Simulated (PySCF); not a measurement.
# Structure elucidation problem

The spectra below were simulated for a compound C7H5NO2.

1H NMR (300 MHz, computed): δ 7.81 (d, 1H), 7.55 (d, 1H), 7.21 (m, 1H), 6.19 (d, 1H), 5.84 (d, 1H).

13C{1H} NMR (computed): δ 183.8, 182.8, 162.5, 148.9, 143.2, 124.5, 116.4.

Computed data (PySCF): shieldings: GIAO PBE0/pcSseg-1, geometry from GFN2-xTB. One conformer, non-relativistic Hamiltonian, gas phase.

Referencing at the same level of theory: TMS for 1H (σ = 31.72 ppm) and 13C (σ = 186.93 ppm).

Question: Choose the structure that fits.
A. C=NC1=CC=CC(=O)C1=O
B. C=Nc1coc2ccoc12
C. Oc1ccc2cnoc2c1
D. C=NC1=CC(=O)C(=O)C=C1

Answer: A. 

The formula gives 6 degrees of unsaturation (1 ring in the answer). 7 carbon signals for 7 carbons: no two carbons are equivalent. Carbon types of the structure: 3 × C, 3 × CH, 1 × CH2, which accounts for all hydrogens. δC 183.8, 182.8: ketone carbonyl carbon; low-lying n→π* states of the double bond to the heteroatom give a large paramagnetic term (-246 ppm). δC 162.5: C=N carbon. δC 148.9, 116.4: β carbon of a C=C–C=O unit. δC 143.2, 124.5: α carbon of a C=C–C=O unit; an sp2 carbon of a C=C bond. δH 7.21, 6.19: hydrogen on a β carbon of a C=C–C=O unit; a vinylic proton, deshielded by the sp2 carbon and the C=C anisotropy.

The others: Oc1ccc2cnoc2c1 would give 4 signals for carbon-bound and other non-exchanging H, not 5; C=NC1=CC(=O)C(=O)C=C1 has carbons computed at 185.5, 183.8, 161.7, 152.9, 142.5, 136.1, 110.7; C=Nc1coc2ccoc12 has carbons computed at 157.5, 155.9, 152.3, 149.8, 148.6, 134.6, 104.3.

Shifts are as computed. Against solution values, carbons near 30 ppm lie about +3 ppm off and those near 130 ppm about +5 ppm (rms about the fit 2.1 ppm; single classes can miss by 10 ppm). Of 1328 compounds with measured shifts, 309 miss one by over three times the rms of a fit or turn the order of signals round; such compounds aren't used in these exercises. Signals without a measured value on file couldn't be tested in this way; 1H shifts scatter by 0.2 ppm about their fit, and single ones miss by 0.5 ppm. Multiplicities follow the n + 1 count of equivalent neighbours, as no J values were calculated; m marks all less simple cases, F and P coupling included.

Time and hardware: 4 timed runs behind this (PBE0/pcSseg-1 NMR shielding; inputs of 15 atoms) took 23 to 54 s of wall time each, on one thread of Arm Neoverse N1 or Arm Neoverse V2 (where recorded). Some hosts were shared, so the times are rough.
